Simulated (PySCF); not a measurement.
Members of one series of related molecules.

All values: CAM-B3LYP/def2-SVPD (PySCF) at GFN2-xTB geometries, gas phase, one conformer each. Core orbitals are frozen in the response; Δα² is half the sum of the squared differences of the principal polarisabilities.

(1) Rank by polarisability anisotropy Δα, highest first.
A. `[CH3:1][C:2](=[O:3])[SiH2:4][C:5](=[O:6])[OH:7]` with C1–C2–Si4–C5 -58°, C2–Si4–C5–O6 39°, Si4–C5–O7–H 180°
B. `CC(=O)[SiH3]`
C. `[CH3:1][C:2](=[O:3])[SiH2:4][N:5]([SiH3:6])[SiH3:7]` with C1–C2–Si4–N5 180°, C2–Si4–N5–Si6 178°
D. `[CH3:1][C:2](=[O:3])[SiH2:4][F:5]` with C1–C2–Si4–F5 0°

(2) Rank by HOMO energy, highest first.
A. `[SiH3]C(=O)C`
B. `CC(=O)[SiH2]NC=O`
C. `CC(=O)[SiH2]C(=O)O`

(3) Rank by dipole moment, highest first.
A. `[CH3:1][C:2](=[O:3])[SiH2:4][C:5](=[O:6])[OH:7]` with C1–C2–Si4–C5 -58°, C2–Si4–C5–O6 39°, Si4–C5–O7–H 180°
B. `[CH3:1][C:2](=[O:3])[SiH2:4][N:5]([SiH3:6])[SiH3:7]` with C1–C2–Si4–N5 180°, C2–Si4–N5–Si6 178°
C. `[CH3:1][C:2](=[O:3])[SiH2:4][NH:5][CH:6]=[O:7]` with C1–C2–Si4–N5 -179°, C2–Si4–N5–C6 179°, Si4–N5–C6–O7 0°
D. `[CH3:1][C:2](=[O:3])[SiH2:4][F:5]` with C1–C2–Si4–F5 0°

Results:

(1) C (4.88 Å³), A (3.08 Å³), B (2.32 Å³), D (2.06 Å³).

(2) A (-8.35 eV), C (-8.52 eV), B (-8.65 eV).

(3) B (2.81 D), A (2.48 D), C (2.25 D), D (1.23 D).

All values together:

```tsv
SMILES	formula	μ (D)	HOMO (eV)	LUMO (eV)	α (Å³)	Δα (Å³)	electrons	α per electron (Å³)
CC(=O)[SiH3]	C2H6OSi	2.75	-8.35	-0.01	8.27	2.32	40	0.207
CC(=O)[SiH2]NC=O	C3H7NO2Si	2.25	-8.65	-0.23	11.12	4.69	62	0.179
CC(=O)[SiH2]C(=O)O	C3H6O3Si	2.48	-8.52	-0.38	10.89	3.08	62	0.176
CC(=O)[SiH2]F	C2H5FOSi	1.23	-8.63	-0.30	7.82	2.06	48	0.163
CC(=O)[SiH2]N([SiH3])[SiH3]	C2H11NOSi3	2.81	-8.60	-0.27	16.32	4.88	80	0.204
```

Conformers: `[CH3:1][C:2](=[O:3])[SiH2:4][NH:5][CH:6]=[O:7]` with C1–C2–Si4–N5 -179°, C2–Si4–N5–C6 179°, Si4–N5–C6–O7 0°; `[CH3:1][C:2](=[O:3])[SiH2:4][C:5](=[O:6])[OH:7]` with C1–C2–Si4–C5 -58°, C2–Si4–C5–O6 39°, Si4–C5–O7–H 180°; `[CH3:1][C:2](=[O:3])[SiH2:4][F:5]` with C1–C2–Si4–F5 0°; `[CH3:1][C:2](=[O:3])[SiH2:4][N:5]([SiH3:6])[SiH3:7]` with C1–C2–Si4–N5 180°, C2–Si4–N5–Si6 178°.

Time and hardware: 5 timed runs behind this (TDDFT CAM-B3LYP/def2-SVPD; inputs of 10 to 18 atoms) took 19 s to 2 min of wall time each (median 34 s), on one thread of Arm Neoverse N1 or Arm Neoverse V1. The hosts were shared with other jobs, which can slow a run.
